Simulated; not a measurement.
Input:

Input:
```yaml
crystal:
  periodic: [false, false, false]
  atoms:
    - {symbol: C, position_ang: [-3.44932418, -0.70222003, -0.90414865]}
    - {symbol: C, position_ang: [-2.38866591, -0.79526035, 0.18890849]}
    - {symbol: C, position_ang: [-1.00588076, -0.36024641, -0.28739240]}
    - {symbol: C, position_ang: [0.06210629, -0.45422168, 0.81936862]}
    - {symbol: C, position_ang: [1.42200459, -0.03599763, 0.38618892]}
    - {symbol: C, position_ang: [2.31252661, -0.89754328, -0.43201311]}
    - {symbol: Cl, position_ang: [1.68924506, 1.67867043, 0.24935479]}
    - {symbol: H, position_ang: [-3.19289432, -1.33711172, -1.75564382]}
    - {symbol: H, position_ang: [-3.54359080, 0.32182922, -1.27289942]}
    - {symbol: H, position_ang: [-4.42853509, -1.01603323, -0.53803264]}
    - {symbol: H, position_ang: [-2.33568055, -1.82313626, 0.56264525]}
    - {symbol: H, position_ang: [-2.68487433, -0.17614504, 1.04180170]}
    - {symbol: H, position_ang: [-1.04782353, 0.67050687, -0.65020498]}
    - {symbol: H, position_ang: [-0.70044972, -0.97809724, -1.13774689]}
    - {symbol: H, position_ang: [0.12022863, -1.49087879, 1.16791948]}
    - {symbol: H, position_ang: [-0.25649829, 0.15287034, 1.67102763]}
    - {symbol: H, position_ang: [2.08035916, -0.83067942, -1.50459565]}
    - {symbol: H, position_ang: [3.36013145, -0.61580104, -0.31406090]}
    - {symbol: H, position_ang: [2.19586142, -1.94178448, -0.13471250]}
basis:
  gaussian:
    orbitals: 6-31G
magnetization: {spin_polarized: true, initial_magnetization: 1}
correlation: {method: ccsd_t, electrons: outside_noble_gas}
```

Problem. Predict the final energy.

Solution. -694.19300 Eh (CCSD(T)/6-31G). The basis has 91 functions.

It need not be the lowest isomer of its formula.
